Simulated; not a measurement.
Correlation energies from several functionals, in hartree. Species: Hs2+ [Rn] 5f14 6d5 7s1; Al+ [Ne] 3s2; C2+ [He] 2s2; Yb2+ [Xe] 4f14; Cd [Kr] 4d10 5s2. Calculated with a radial shooting solver on a logarithmic mesh with Libxc functionals: non-relativistic Kohn-Sham, exchange-only PBE, spin-polarised, spherical densities, point nucleus. Every spin shell is full or empty, so the densities are truly spherical. Functionals are evaluated on that one density, not self-consistently.

| functional | Hs2+ | Al+ | C2+ | Yb2+ | Cd |
|---|---|---|---|---|---|
| PW92 | -11.557 | -0.93011 | -0.27378 | -7.0449 | -4.5483 |
| VWN5 | -11.602 | -0.93450 | -0.27493 | -7.0746 | -4.5681 |
| PBE | -6.9894 | -0.42156 | -0.095496 | -4.0925 | -2.5314 |
| P86 | -7.8080 | -0.47969 | -0.10742 | -4.6041 | -2.8724 |
| PW91 | -7.4735 | -0.46490 | -0.10830 | -4.3988 | -2.7345 |
| OP (B88) | -5.8054 | -0.46289 | -0.12143 | -3.6178 | -2.3482 |
| TPSS | -6.9787 | -0.42630 | -0.097308 | -4.0920 | -2.5342 |
| SCAN | -7.0453 | -0.42572 | -0.096135 | -4.1485 | -2.5376 |
| r2SCAN | -7.0448 | -0.42919 | -0.096423 | -4.1655 | -2.5530 |
| B95 | -8.7513 | -0.49435 | -0.11621 | -5.0808 | -3.0749 |
| Tao-Mo | -6.8652 | -0.38173 | -0.074140 | -3.9959 | -2.4444 |

Timing: 5 timed runs behind this took 0.12 to 0.5 s of wall time each (median 0.31 s), on one thread (processor not recorded).
